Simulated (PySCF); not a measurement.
# 4-isopropylbenzonitrile (CC(C)c1ccc(C#N)cc1, C10H11N)

Geometry:
| atom | x (Å) | y (Å) | z (Å) |
| --- | --- | --- | --- |
| C1 | -2.505 | -0.962 | 0.593 |
| C2 | -1.932 | 0.210 | -0.204 |
| C3 | -2.578 | 1.534 | 0.203 |
| C4 | -0.424 | 0.271 | -0.093 |
| C5 | 0.202 | 0.483 | 1.144 |
| C6 | 1.585 | 0.540 | 1.250 |
| C7 | 2.383 | 0.385 | 0.106 |
| C8 | 3.810 | 0.442 | 0.205 |
| N9 | 4.966 | 0.488 | 0.284 |
| C10 | 1.770 | 0.172 | -1.137 |
| C11 | 0.384 | 0.118 | -1.225 |
| H12 | -3.593 | -1.037 | 0.445 |
| H13 | -2.325 | -0.839 | 1.672 |
| H14 | -2.051 | -1.916 | 0.285 |
| H15 | -2.165 | 0.037 | -1.268 |
| H16 | -2.177 | 2.373 | -0.385 |
| H17 | -3.668 | 1.497 | 0.050 |
| H18 | -2.401 | 1.756 | 1.267 |
| H19 | -0.402 | 0.606 | 2.045 |
| H20 | 2.060 | 0.705 | 2.218 |
| H21 | 2.387 | 0.051 | -2.029 |
| H22 | -0.086 | -0.048 | -2.198 |

Method: TDDFT CAM-B3LYP/def2-SVPD excited states, vertical, gas phase in PySCF. Geometry: PBE0-D3(BJ)/def2-SVP.

**Question.** Give the one- and two-photon strengths of the lowest singlets.

**Answer.** δ for parallel linear polarisation; σ at the peak of a Lorentzian of half width 0.1 eV, single beam; Ω is circular over linear.
| state | E (eV) | f | photon λ (nm) | δ (au) | σ (GM) | Ω | main |
| --- | --- | --- | --- | --- | --- | --- | --- |
| S1 | 5.21 | 0.002 | 476 | 4.6 | 0.05 | 1.40 | HOMO−1→LUMO 0.53, HOMO→LUMO+1 0.45 |
| S2 | 5.57 | 0.326 | 445 | 32.7 | 0.37 | 0.96 | HOMO→LUMO 0.87, HOMO−1→LUMO+1 0.10 |
| S3 | 6.63 | 0.347 | 374 | 0.13 | 0.00 | 0.27 | HOMO→LUMO+1 0.52, HOMO−1→LUMO 0.45 |
| S4 | 6.70 | 0.000 | 370 | <0.1 | 0.00 | – | HOMO−2→LUMO 0.75, HOMO−3→LUMO 0.09 |
| S5 | 6.80 | 0.720 | 364 | 3.38 | 0.06 | 0.74 | HOMO−1→LUMO+1 0.84, HOMO→LUMO 0.08 |
| S6 | 7.05 | 0.000 | 352 | 0.48 | 0.01 | 1.50 | HOMO→LUMO+6 0.64, HOMO−4→LUMO+6 0.12 |

Among these, the strongest one-photon state is S5, the strongest two-photon state S2, with a dipole change of 0.8 D (relaxed, norm of the difference vector).

Time and hardware: the PySCF run behind this (22 atoms in its input) took 3.2 min of wall time on one thread of Arm Neoverse V2. The host was shared, so the time is rough.
